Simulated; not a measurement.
Task: The table gives one normalised radial function P(r) = r R(r) of Fr35+ in [Kr] 4d10 4f6 (r in bohr). All-electron calculation, scalar-relativistic Kohn-Sham, PBE, spin-polarised, spherical densities, finite nucleus; open shells are filled with parallel spins first (spin-orbit coupling, left out, can overturn this in heavy ions); Fermi nuclear charge, rms radius 5.6951 fm. Program: a radial shooting solver on a logarithmic mesh with Libxc functionals.

r          P
0.0009349   0.2460
0.001198    0.2899
0.001523    0.3370
0.001936    0.3877
0.002461    0.4400
0.003154    0.4920
0.004009    0.5346
0.005097    0.5612
0.006479    0.5605
0.008237    0.5183
0.01056     0.4148
0.01342     0.2431
0.01706    -0.0019
0.02169    -0.3026
0.02779    -0.6170
0.03533    -0.8294
0.04491    -0.8284
0.05709    -0.5129
0.07258     0.1087
0.093       0.8497
0.1182      1.2463
0.1503      0.9299
0.1911     -0.1216
0.2448     -1.4061
0.3113     -2.0516
0.3957     -1.7884
0.503      -1.0239
0.6395     -0.3774
0.8195     -0.0783
1.042      -0.0089

Which n and l does it have? It may be an empty orbital.

Result: n = 4, l = 0: the number of nodes gives n - l - 1 = 3, the rise at small r (about r^(l+1), flatter next to the nucleus through relativity) gives l, and the extent must fit the shell. The curve is that of 4s down; the table hardly tells the two spins apart. 4s down: eigenvalue -2283.8 eV, 3 radial nodes at r = 0.0170, 0.0700, 0.187 bohr, <r> = 0.338 bohr, 90 % of the charge inside 0.480 bohr.

Time and hardware: the calculation behind this took 0.21 s on one thread (processor not recorded).
